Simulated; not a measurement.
Li III, 1 electrons, occupied as 1s1 (the NIST ground configuration). Method: scalar-relativistic Kohn-Sham, PBEsol, spin-polarised, spherical densities, finite nucleus; open shells are filled with parallel spins first; Fermi nuclear charge, rms radius 2.444 fm; computed with a radial shooting solver on a logarithmic mesh with Libxc functionals.

Radial electron density D(r) = 4 pi r^2 rho(r):

r (bohr)  D(r) (e/bohr)
0.02649         0.06450
0.02846         0.07360
0.03083         0.08514
0.03314         0.09697
0.0359           0.1119
0.03858          0.1272
0.04179          0.1464
0.04491          0.1659
0.04865          0.1903
0.05228          0.2150
0.05664          0.2457
0.06086          0.2766
0.06593          0.3148
0.07085          0.3528
0.07676          0.3995
0.08249          0.4457
0.08864          0.4959
0.09603          0.5565
0.1032           0.6154
0.1118           0.6855
0.1201           0.7527
0.1301           0.8314
0.1399           0.9054
0.1515           0.9903
0.1628            1.068
0.1764            1.155
0.1895            1.232
0.2053            1.314
0.2207            1.384
0.239             1.453
0.2569            1.507
0.2783            1.555
0.2991            1.585
0.324             1.602
0.3482            1.600
0.3771            1.578
0.4053            1.540
0.4356            1.484
0.4718            1.402
0.5071            1.313
0.5493            1.198
0.5903            1.084
0.6395           0.9502
0.6872           0.8269
0.7444           0.6917
0.8              0.5754
0.8667           0.4561
0.9314           0.3603
1.009            0.2685
1.084            0.1998
1.175            0.1387
1.262           0.09632
1.367           0.06154
1.469           0.03943
1.592           0.02286
1.711           0.01333
1.853          0.006897
1.991          0.003601

D(r) has 1 maximum, at r = 0.334 bohr.

Time and hardware: the run behind this took 0.03 s (wall time) on one thread of Arm Neoverse V2. The host was shared with other jobs.
